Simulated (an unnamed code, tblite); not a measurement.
Cost and result up the ladder for Ru(C5H4Me)(CO)2(GeH3) (C8H10GeO2Ru) (22 atoms). Total charge 0; singlet. Geometry: r2SCAN-D4/def2-SVP.

Cartesian coordinates in Å:
```
Ru -0.495 -0.478 -0.091
C 0.431 1.420 0.792
C -0.197 2.777 0.826
C 0.365 0.424 1.813
C 1.181 -0.694 1.416
C 1.761 -0.383 0.151
C 1.289 0.905 -0.249
H -0.471 3.118 -0.183
H 0.509 3.512 1.247
H -1.102 2.782 1.450
H -0.199 0.506 2.742
H 1.346 -1.605 1.990
H 2.446 -1.017 -0.413
H 1.558 1.430 -1.166
C -1.728 0.290 -1.239
O -2.476 0.817 -1.950
C -1.760 -1.660 0.571
O -2.536 -2.391 1.022
Ge -0.077 -2.145 -1.870
H 0.722 -3.352 -1.322
H 0.780 -1.538 -3.008
H -1.348 -2.719 -2.529
```

The unnamed code on 4 threads of Arm Neoverse V2 on a shared host; xTB runs through tblite. Times are rough, summed over both states, and most runs start from the orbitals of an earlier one. PBE0-D4/def2-SVP serves as the yardstick here, not as an exact answer. The other state is a triplet at its own geometry.

In the def2 sets Ru takes a core potential; there is no spin–orbit coupling. The xTB rows come from tblite. Correlated methods freeze 19 core orbitals; core or outer-core shells of Ru, Ge are correlated, in sets that lack core-valence functions.

xTB has no spin-polarisation term.

```
           level  functions  wall time  triplet − singlet (eV)  difference from PBE0-D4/def2-SVP (eV)
        GFN2-xTB         68          –                    2.54                                  -0.19
        GFN1-xTB         78          –                    2.16                                  -0.57
 PBE-D4/def2-SVP        253       14 s                    2.59                                  -0.14
PBE0-D4/def2-SVP        253       25 s                    2.73                                   0.00
    MP2/def2-SVP        253       30 s                    3.59                                   0.86
```
